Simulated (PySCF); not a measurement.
Mapped SMILES: `[CH3:1][C:2](=[O:3])[Si@@H:4]1[CH:5]=[CH:6][CH2:7][NH:8][SiH2:9]1`. Hydrogens are named by the atom that carries them. Ha(C7), Ha(Si9) are cis to C2 on the ring; Hb(C7), Hb(Si9) are trans to C2 on the ring.

PySCF 2.14.0 with density-fitted response routines calculation with σ from GIAO-PBE0/pcSseg-1 and geometry: GFN2-xTB; fast rotation and ring inversion assumed for equivalent nuclei, one conformer, no solvent, non-relativistic Hamiltonian.

References, each an isolated molecule treated in the same way: TMS for $^{13}$C (186.93 ppm) and $^{1}$H (31.72 ppm) and $^{29}$Si (349.16 ppm); H2O for $^{17}$O (336.08 ppm); $^{15}$N (267.73 ppm) vs NH3.

```tsv
atoms	nucleus	count	δ (ppm)
O3	$^{17}$O	1	?
C7	$^{13}$C	1	47.1
H(C6)	$^{1}$H	1	7.50
H(C5)	$^{1}$H	1	?
Hb(C7)	$^{1}$H	1	3.74
C6	$^{13}$C	1	162.5
C1	$^{13}$C	1	?
H(N8)	$^{1}$H	1	?
N8	$^{15}$N	1	?
H(Si4)	$^{1}$H	1	4.20
Ha(Si9)	$^{1}$H	1	5.20
C5	$^{13}$C	1	?
C2	$^{13}$C	1	243.3
Si9	$^{29}$Si	1	-54.1
Si4	$^{29}$Si	1	-85.8
Ha(C7)	$^{1}$H	1	3.34
Hb(Si9)	$^{1}$H	1	5.12
H(C1)	$^{1}$H	3	2.51
```

Task: Complete the table.

Result: 
- C5: 134.4 ppm, alkene CH; the olefinic region
- C1: 39.0 ppm, methyl carbon α to a carbonyl; the adjacent C=O deshields it moderately
- H(C5): 6.78 ppm, hydrogen on an alkene CH; olefinic region
- H(N8): -0.41 ppm, hydrogen on a nitrogen bonded to C, Si, in a 6-membered ring; exchangeable, gas-phase position
- O3: 857.8 ppm, carbonyl oxygen
- N8: 10.9 ppm, nitrogen bonded to C, Si, H, in a 6-membered ring

OH/NH shifts are gas-phase values; hydrogen bonding in solution moves them, usually downfield. Shifts are as computed. Against solution values, carbons near 30 ppm lie about +3 ppm off and those near 130 ppm about +5 ppm. Of 1309 compounds with measured shifts, 239 miss one by over three times the rms of a fit or turn the order of signals round; such compounds aren't used in these exercises. Unscaled 17O shifts of doubly bonded oxygen tend to come out too high, by tens of ppm or more. Experimental scales use liquid or dissolved standards, which lie at an offset from isolated NH3 (liquid NH3: subtract about 20 ppm) and H2O (liquid H2O: subtract about 36 ppm).

Cost: the PBE0/pcSseg-1 NMR shielding run behind this (20 atoms in its input) took 46 s on one thread of Arm Neoverse V2, with a peak memory of 1 GiB. The host was shared with other jobs, which can slow a run.
